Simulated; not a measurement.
Ionisation ladder of polonium, from Po I to Po XXII. Each ion is in the ground configuration listed by NIST, and IE = E(next ion) - E(this ion). Calculated with a radial shooting solver on a logarithmic mesh with Libxc functionals: scalar-relativistic Kohn-Sham, PBEsol, spin-polarised, spherical densities, finite nucleus; open shells are filled with parallel spins first (spin-orbit coupling, left out, can overturn this in heavy ions); Fermi nuclear charge, rms radius 5.5628 fm.

species            configuration  IE, Delta-SCF (eV)  <r> HOMO (bohr)  IE, NIST (eV)       kind  error (eV)
Po I                    [Hg] 6p4               8.218             2.84          8.418       exp.      -0.200
Po II                   [Hg] 6p3              17.809             2.60             19  semi-emp.      -1.491
Po III                  [Hg] 6p2              26.173             2.46             27  semi-emp.      -1.127
Po IV                   [Hg] 6p1              34.884             2.35             36     theory      -1.116
Po V                        [Hg]              59.395             1.88             57     theory      +2.395
Po VI         [Xe] 4f14 5d10 6s1              71.878             1.83             69     theory      +2.778
Po VII            [Xe] 4f14 5d10              110.25             1.13            108     theory        +2.3
Po VIII            [Xe] 4f14 5d9              128.78             1.11            125     theory        +3.8
Po IX              [Xe] 4f14 5d8              147.86             1.09            146     theory        +1.8
Po X               [Xe] 4f14 5d7              167.41             1.07            166     theory        +1.4
Po XI              [Xe] 4f14 5d6              187.36             1.05            186     theory        +1.4
Po XII             [Xe] 4f14 5d5              213.84             1.03            209     theory        +4.8
Po XIII            [Xe] 4f14 5d4              235.39             1.01            235     theory        +0.4
Po XIV             [Xe] 4f14 5d3              257.33            0.995            257     theory        +0.3
Po XV              [Xe] 4f14 5d2              279.62            0.980            281     theory        -1.4
Po XVI             [Xe] 4f14 5d1              302.20            0.966            304     theory        -1.8
Po XVII                [Xe] 4f14              413.39            0.844            416     theory        -2.6
Po XVIII  [Kr] 4d10 4f14 5s2 5p5              439.17            0.836            444     theory        -4.8
Po XIX    [Kr] 4d10 4f14 5s2 5p4              464.92            0.828            473     theory        -8.1
Po XX     [Kr] 4d10 4f14 5s2 5p3              497.51            0.820            502     theory        -4.5
Po XXI    [Kr] 4d10 4f14 5s2 5p2              524.40            0.812            560     theory       -35.6
Po XXII   [Kr] 4d10 4f14 5s2 5p1              551.19            0.805            590     theory       -38.8

Reference values: NIST Atomic Spectra Database (exp. = measured, semi-emp. = semi-empirical, theory = theoretical value adopted there). Errors are taken from the NIST values before rounding. The ionisation energy per charge of the ion left behind rises most, in proportion, at Po V ([Hg]), from 8.721 to 11.879 eV. Against the entries that are not theoretical the mean signed error is -4.7 % and the largest -7.7 %. Open shells are spherical and high-spin; term and fine-structure splittings are not resolved. Spin-orbit splitting is averaged out at the scalar-relativistic level.

Cost: 23 timed runs behind this needed 0.24 to 0.32 s of wall time each (median 0.28 s), on one thread (processor not recorded).
